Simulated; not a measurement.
The numbers below are computed, except where a source is named.
Neutral darmstadtium inside a hard spherical wall (all orbitals vanish at R), configuration held at [Rn] 5f14 6d9 7s1 and not refilled when levels cross. Code: a radial shooting solver on a logarithmic mesh with Libxc functionals. Model: scalar-relativistic Kohn-Sham, LDA (Slater exchange, Perdew-Wang correlation), spin-polarised, spherical densities, finite nucleus; open shells are filled with parallel spins first (spin-orbit coupling, left out, can overturn this in heavy ions); Fermi nuclear charge, rms radius 6.05 fm (estimated from 0.836 A^(1/3) + 0.57 fm). Eigenvalues in eV for spin up, with the zero of energy where the potential of the charges vanishes at infinity; a dash marks a level that is unbound or too diffuse for the functional's potential to be trusted. A positive occupied level is held by the wall or, in an anion where self-interaction has pushed it up, behind a barrier. The pressure on the wall is -dE/dV.

R (bohr)  E (hartree)  kinetic (hartree)    e(5f)    e(6p)   e(7s)   e(6d)  e(7p, empty)  e(7d, empty)  pressure (GPa)
free      -44653.2519          58150.424  -55.893  -53.215  -8.614  -6.297        -1.140             -               0
15        -44653.2519          58150.424  -55.893  -53.215  -8.614  -6.297        -1.135         1.517        < 0.0001
12        -44653.2519          58150.424  -55.892  -53.214  -8.614  -6.297        -1.110         2.191        < 0.0001
8         -44653.2508          58150.436  -55.818  -53.142  -8.558  -6.233        -0.708         4.916          0.0584
7         -44653.2472          58150.468  -55.654  -52.984  -8.429  -6.094        -0.227         6.770           0.325
5         -44653.1621          58151.034  -53.667  -51.112  -6.707  -4.429         3.747        16.888            12.7
4         -44652.8249          58152.820  -49.303  -47.149  -2.234  -0.686        11.978        32.728             101
3.5       -44652.2746          58155.405  -44.572  -42.993   3.519   3.611        21.747        49.025             318
3         -44650.8808          58161.543  -36.259  -35.862  15.681  11.809        41.251        78.250            1140
1.5       -44570.8726          58469.721   100.43   120.36  383.13  219.09        506.50        626.17          271000

Timing: 10 timed runs behind this needed 0.23 to 0.3 s of wall time each (median 0.26 s), on one thread (processor not recorded).
